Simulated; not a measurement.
Two structures of C₅H₁₁Al, singlet, reached by relaxing down either side of one saddle point (PBE0-D4/def2-TZVP). Energies are electronic, without zero-point energy. Computed with an electronic-structure code (basis: def2-TZVPP and def2-QZVPP); correlated methods freeze the cores. Extrapolation: Hartree–Fock as exp(−7.88 √X), correlation as X^−2.97. First:

| atom | x (Å) | y (Å) | z (Å) |
| --- | --- | --- | --- |
| Al1 | -0.0945 | 0.0548 | 0.3649 |
| C2 | 0.0987 | 2.0179 | 0.2833 |
| C3 | -1.9123 | -0.6993 | 0.3190 |
| C4 | 1.3508 | -0.9836 | 1.2064 |
| C5 | 0.4412 | -0.9696 | -1.9336 |
| C6 | 0.6052 | 0.1989 | -2.1609 |
| H7 | -0.5905 | 2.4941 | -0.4213 |
| H8 | 1.1151 | 2.3456 | 0.0427 |
| H9 | -0.1337 | 2.4344 | 1.2710 |
| H10 | -2.4197 | -0.5093 | 1.2724 |
| H11 | -1.9284 | -1.7838 | 0.1702 |
| H12 | -2.5317 | -0.2477 | -0.4620 |
| H13 | 2.3424 | -0.6721 | 0.8637 |
| H14 | 1.3328 | -0.8363 | 2.2930 |
| H15 | 1.2647 | -2.0619 | 1.0384 |
| H16 | 0.3058 | -2.0149 | -1.7714 |
| H17 | 0.7540 | 1.2324 | -2.3761 |

Second:

```tsv
atom	x (Å)	y (Å)	z (Å)
Al1	-0.5501	-0.7001	0.3503
C2	1.4638	1.8542	-0.9250
C3	-1.9238	-2.0824	0.5300
C4	0.6605	-0.3596	1.8546
C5	-0.4683	0.2709	-1.3372
C6	0.3606	1.2491	-1.7235
H7	1.3066	2.9316	-0.8058
H8	2.4217	1.7406	-1.4436
H9	1.5527	1.4074	0.0653
H10	-1.4749	-3.0531	0.7691
H11	-2.5321	-2.2101	-0.3690
H12	-2.6025	-1.8520	1.3593
H13	1.7075	-0.5262	1.5783
H14	0.5940	0.6767	2.2034
H15	0.4396	-1.0075	2.7072
H16	-1.2056	-0.0173	-2.0907
H17	0.2504	1.6774	-2.7229
```

Question: Which bonds change from the first to the second?

Answer: C₃H₉Al ([CH3][Al]([CH3])[CH3]) + C₂H₂ (C#C) → C₅H₁₁Al ([CH3][CH][CH][Al]([CH3])[CH3]); bonds formed: Al1–C5, C2–C6; bonds broken: Al1–C2.

Question: Give the saddle point's structure and its height above each. (Judge from chemistry; the value comes from the calculation.)

Answer: The calculation gives: 20.67 kcal/mol above the first and 51.75 kcal/mol above the second (CCSD(T) at an estimated basis limit (MP2 extrapolated from triple and quadruple zeta, plus CCSD(T) − MP2 in triple zeta)).
Al1  (-0.068, -0.328, 0.143)
C2  (0.166, 1.740, -0.054)
C3  (-1.977, -0.686, 0.433)
C4  (1.350, -0.976, 1.338)
C5  (0.429, -0.752, -1.818)
C6  (0.548, 0.489, -1.858)
H7  (-0.563, 2.322, -0.614)
H8  (1.161, 2.172, -0.146)
H9  (-0.117, 1.810, 1.009)
H10  (-2.304, -0.285, 1.399)
H11  (-2.195, -1.758, 0.443)
H12  (-2.602, -0.230, -0.339)
H13  (2.343, -0.657, 1.008)
H14  (1.205, -0.595, 2.355)
H15  (1.361, -2.069, 1.405)
H16  (0.512, -1.644, -2.412)
H17  (0.750, 1.447, -2.293)
(Å)

The T1 diagnostic stays at or below 0.016.

Labels in which every atom is bracketed show which atoms are joined, not bond orders.

For scale, one of the runs: CCSD(T)/def2-TZVPP, 351 basis functions, launched by `dft run in.yaml --threads 4 --pin off --events-out ev --progress --plain --max-ram 46080MiB --backend cuda --devices 0, --max-vram 37GiB`. Hardware: 4 CPU threads of an AMD EPYC 7R13 and a share of one NVIDIA H100, shared host. Wall time 6.5 s; peak host memory 0.9 GiB.
